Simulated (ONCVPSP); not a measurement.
## Building the ONCV potential for hafnium (Hf) (LDA (Perdew-Zunger), scalar-relativistic).

Input for ONCVPSP 4.0.1:

```
# ATOM AND REFERENCE CONFIGURATION
# atsym  z   nc   nv     iexc    psfile
  Hf 72.00   12    2        3      upf
#
#   n    l    f
    1    0    2.00
    2    0    2.00
    2    1    6.00
    3    0    2.00
    3    1    6.00
    3    2   10.00
    4    0    2.00
    4    1    6.00
    4    2   10.00
    4    3   14.00
    5    0    2.00
    5    1    6.00
    5    2    2.00
    6    0    2.00
#
# PSEUDOPOTENTIAL AND OPTIMIZATION
# lmax
    3
#
#   l,   rc,      ep,       ncon, nbas, qcut
    0    2.30    0.00    5    8    2.60
    1    2.35    0.42    4    7    3.40
    2    2.35    0.00    3    7    7.20
    3    2.30    0.12    4    7    4.30
#
# LOCAL POTENTIAL
# lloc, lpopt,  rc(5),   dvloc0
    4    3    2.00    3.00
#
# VANDERBILT-KLEINMAN-BYLANDER PROJECTORs
# l, nproj, debl
    0    2    1.30
    1    1    4.00
    2    3    1.80
    3    2    2.80
#
# MODEL CORE CHARGE
# icmod, fcfact, rcfact
    3    3.00    1.70
#
# LOG DERIVATIVE ANALYSIS
# epsh1, epsh2, depsh
   -2.00    5.00    0.02
#
# OUTPUT GRID
# rlmax, drl
    6.00    0.01
#
# TEST CONFIGURATIONS
# ncnf
    4
# nvcnf
#   n    l    f
    2
    5    2    2.00
    6    0    1.00
#
    2
    5    2    2.00
    6    0    0.00
#
    2
    5    2    1.00
    6    0    0.00
#
    2
    5    2    3.00
    6    0    1.00
#
```

Command:

```bash
oncvpsp.x < Hf.dat > Hf.out
```

Output (shortened: citation, most of the input echo, consistency checks and plot data are left out):

```
ONCVPSP  (Optimized Norm-Conservinng Vanderbilt PSeudopotential)
scalar-relativistic version 4.0.1

#   n    l    f        energy (Ha)
    1    0    2.00    -2.3972394E+03
    2    0    2.00    -4.1001544E+02
    2    1    6.00    -3.6015411E+02
    3    0    2.00    -9.3402731E+01
    3    1    6.00    -7.8509448E+01
    3    2   10.00    -6.0852224E+01
    4    0    2.00    -1.8792635E+01
    4    1    6.00    -1.3904317E+01
    4    2   10.00    -7.5874740E+00
    4    3   14.00    -6.2592610E-01
    5    0    2.00    -2.4683785E+00
    5    1    6.00    -1.3122974E+00
    5    2    2.00    -1.0557078E-01
    6    0    2.00    -1.9361617E-01

Reference configufation results
  iterations    33
  all-electron total energy (Ha)   -1.50692056D+04

Begin loop to  construct optimized pseudo wave functions
and semi-local pseudopoentials for all angular momenta

   Wellstate for l =  0  n =  7
     eigenvalue =   1.1064
     asymptotic potential =   1.6064
     half-point radius =  3.8637

Calculating optimized projector #   1

 for l=   0

    Fraction of norm inside rc  0.161483
    Optimizing pswf for qcut=   2.60 a_B^-1,  ecut=   3.38 Ha

optimize: ERROR ps0norm > uunorm, code will stop
```

The run stopped because the continuity conditions at rc already need more norm inside rc than the all-electron wave has, so norm conservation cannot be met.

The run took about 0.48 s on one core of a shared server CPU.
